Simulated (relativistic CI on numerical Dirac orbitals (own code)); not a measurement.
Db XXVIII: sensitivity of the levels to the model

Base calculation: Dirac-Coulomb-Breit CI, separate exchange-only KLI orbitals for each configuration, model QED, unscaled Slater integrals.

Configuration list (outside the closed core [Kr] 4d10 4f14): 5s2 5p6 5d10, 5s2 5p6 5d9 5f, 5s2 5p6 5d9 6s, 5s2 5p6 5d9 5g, 5s2 5p5 5d10 5f, 5s2 5p6 5d9 6p, 5s2 5p5 5d10 5g, 5s 5p6 5d10 5f, 5s2 5p6 5d9 6d, 5s2 5p5 5d10 6s. Double excitations out of closed p, d and f shells are left out; levels of such configurations are missing from the list, as are those of other unlisted configurations, and high levels can miss mixing partners.

Variants: (1) P86 correlation estimate; (2) configuration mixing switched off. Shifts of the energy above 5s2 5p6 5d10 1S_0, in cm⁻¹, for the lowest level and the first level of each name with at least 55 % of one term (blank where a level changes its place among those of its configuration and J or its character, or is not in the variant):

| Level | Base | Δ(1) | Δ(2) |
| --- | --- | --- | --- |
| 5s2 5p6 5d10 1S_0 | 0 | 0 | 0 |
| 5s2 5p6 5d9 5f 3P°_0 | 1326456 | +1699 | -2 |
| 5s2 5p6 5d9 5f 3P°_1 | 1343667 | +1699 | +54 |
| 5s2 5p6 5d9 5f 3H°_5 | 1367844 | +1700 | +1683 |
| 5s2 5p6 5d9 5f 3F°_3 | 1386791 | +1702 | +713 |
| 5s2 5p6 5d9 5f 3H°_6 | 1399182 | +1701 | +2173 |
| 5s2 5p6 5d9 5f 3F°_4 | 1428454 | +1699 | +770 |
| 5s2 5p6 5d9 6s 3D_3 | 1439262 | +9102 | +256 |
| 5s2 5p6 5d9 5f 3G°_5 | 1439310 | +1699 | +535 |
| 5s2 5p6 5d9 6s 1D_2 | 1449604 | +9101 | +522 |
| 5s2 5p6 5d9 5f 3D°_1 | 1479483 | +1703 | +239 |
| 5s2 5p6 5d9 5f 3H°_4 | 1554390 | +1700 | +1310 |
| 5s2 5p6 5d9 5f 3G°_3 | 1596429 | +1700 | +319 |
| 5s2 5p6 5d9 6s 3D_1 | 1632592 | +9102 | +326 |
| 5s2 5p6 5d9 6s 3D_2 | 1639457 | +9101 | +385 |
| 5s2 5p6 5d9 5f 1P°_1 | 1830291 | +2121 | +8159 |
| 5s2 5p6 5d9 6p 3F°_2 | 1975328 | +11899 | -98 |
| 5s2 5p6 5d9 6p 3F°_4 | 2225114 | +11904 | -37 |
| 5s2 5p6 5d9 6p 1P°_1 | 2231532 | +11892 | +2943 |
| 5s2 5p6 5d9 6p 3D°_3 | 2244347 | +11905 | -29 |
| 5s2 5p6 5d9 6p 3P°_0 | 2404348 | +11902 | +1835 |
| 5s2 5p5 5d10 5f 3G_5 | 2785094 | +3199 | +44139 |

At this charge energies of transitions that change n are usually good to better than 1 %, and those within a shell (Δn = 0) to a few per cent.

Ionisation energy from the two ground configurations alone: base 837.331 eV; P86 correlation estimate 839.423 eV. The NIST ASD value (theoretical) is 838 eV.

LS names give the leading component of a level, which can be under half, so a name can repeat, a term be missing and a line seem to break the LS rules.

Time and hardware: 3 timed runs behind this needed 1.5 s of wall time each, on one thread of Arm Neoverse N1. The hosts were shared with other jobs.
